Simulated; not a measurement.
Polarisabilities and homonuclear dispersion coefficients (atomic units). Method: scalar-relativistic Kohn-Sham, LDA (Slater exchange, Perdew-Wang correlation), spin-polarised, spherical densities, finite nucleus; open shells are filled with parallel spins first; Fermi nuclear charge, rms radius of each element as measured or else 0.836 A^(1/3) + 0.57 fm; computed with a radial shooting solver on a logarithmic mesh with Libxc functionals. Response by self-consistent Sternheimer equations with the Hartree and adiabatic LDA kernel, the relativistic mass of each level held fixed and spin-orbit coupling left out. For heavy and open-shell atoms this level of theory can miss by tens of per cent. "Uncoupled" leaves out the induced potential. Quadrupole and octupole values are given only where no p, d or f shell is open.

| species | configuration | alpha1 (bohr^3) | alpha1, uncoupled | alpha2 (bohr^5) | alpha3 (bohr^7) | C6 | C8 | recommended alpha1 |
|---|---|---|---|---|---|---|---|---|
| Ni | [Ar] 3d8 4s2 | 43.91 | 79.36 | - | - | 343.8 | - | 49 +/- 3 |
| Cu+ | [Ar] 3d10 | 8.170 | 11.19 | 72.75 | 317.5 | 27.94 | 603.4 | - |
| Zn2+ | [Ar] 3d10 | 2.999 | 3.833 | 10.31 | 37.37 | 8.118 | 99.89 | - |
| Ga3+ | [Ar] 3d10 | 1.491 | 1.839 | 3.170 | 8.620 | 3.351 | 28.57 | - |
| Ge4+ | [Ar] 3d10 | 0.8723 | 1.053 | 1.329 | 2.803 | 1.672 | 10.89 | - |
| As5+ | [Ar] 3d10 | 0.5642 | 0.6712 | 0.6641 | 1.124 | 0.9400 | 4.933 | - |
| Se6+ | [Ar] 3d10 | 0.3903 | 0.4595 | 0.3719 | 0.5192 | 0.5727 | 2.509 | - |
| Br7+ | [Ar] 3d10 | 0.2834 | 0.3308 | 0.2255 | 0.2652 | 0.3699 | 1.385 | - |
| Kr8+ | [Ar] 3d10 | 0.2132 | 0.2471 | 0.1449 | 0.1461 | 0.2498 | 0.8132 | - |

Recommended values: Schwerdtfeger and Nagle, table of static dipole polarisabilities (2023 update), measured or computed.

Run times: 9 timed runs behind this took 1.1 to 1.5 s of wall time each (median 1.2 s), on one thread (processor not recorded).
